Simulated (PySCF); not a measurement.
# Si2AsH8O(+)

Si2AsH8O(+) is a small molecule (built as: end group OH2+), charge +1, singlet. The structure, one conformer, was relaxed in the gas phase by PBE0-D3(BJ)/def2-SVP. No frequency run checks that it is a minimum.

SMILES: [OH2+][As]([SiH3])[SiH3]

```csv
atom,x (Å),y (Å),z (Å)
Si1,1.829,-0.548,-0.291
As2,-0.048,-0.323,1.198
Si3,-1.712,-0.772,-0.481
O4,-0.157,1.729,0.896
H5,2.914,0.279,0.305
H6,1.461,-0.112,-1.664
H7,2.102,-2.008,-0.187
H8,-3.021,-0.344,0.083
H9,-1.597,-2.253,-0.602
H10,-1.357,-0.052,-1.733
H11,-0.969,2.143,1.235
H12,0.593,2.233,1.257
```

Shieldings: GIAO PBE0/pcSseg-2. Shifts are against computed references at the same level: H TMS (σ 31.24 ppm), Si TMS (σ 341.3 ppm). Core levels by delta-SCF with SCAN, pcX-2 on the ionised atom and pcseg-1 elsewhere, spin-free X2C (2p3/2 is the spin-free 2p value less a third of a first-order spin-orbit splitting); from the vacuum level, for chosen atoms.

(1) Give the shieldings and core levels atom by atom.

(2) By CAM-B3LYP/def2-SVPD (TDDFT singlets, Tamm-Dancoff triplets, ionisation by delta-SCF), where does absorption start, and what does vertical ionisation take?

Results:

(1) 
| atoms | bonded to | σ (ppm) | δ (ppm) | core level (eV) |
| --- | --- | --- | --- | --- |
| Si1 | 1 As + 3 H | 391.3 | -50.0 | 2p3/2 111.21 |
| As2 | 1 O + 2 Si | -97.0 | - | - |
| Si3 | 1 As + 3 H | 391.3 | -50.0 | 2p3/2 111.18 |
| O4 | 1 As + 2 H | 357.4 | - | 1s 546.54 |
| H5 H6 H7 | 1 Si | 26.19 | 5.05 | - |
| H8 H9 H10 | 1 Si | 26.19 | 5.06 | - |
| H11 | 1 O | 28.63 | 2.62 | - |
| H12 | 1 O | 28.70 | 2.54 | - |

Values are those of this one static structure, with the three H of a rotating XH3 group averaged; atoms that internal rotation interchanges would show their mean in an NMR spectrum.

(2) The lowest singlet lies at 3.28 eV (f 0.004), the strongest of the first 6 at 6.73 eV (f 0.080), the lowest triplet at 2.45 eV; vertical ionisation takes 14.08 eV.

Shieldings and excitations lack spin-orbit coupling, which matters at and next to atoms heavier than Zn.

Timing: 3 timed runs behind this (inputs of 12 atoms) took 12 to 50 s of wall time each, on one thread of Intel Xeon 6975P-C. Of these: PBE0/pcSseg-2 NMR shielding, 37 s; TDDFT CAM-B3LYP/def2-SVPD, 50 s. The times give a sense of scale, and aren't a controlled comparison. The hosts were shared with other jobs, which can slow a run.
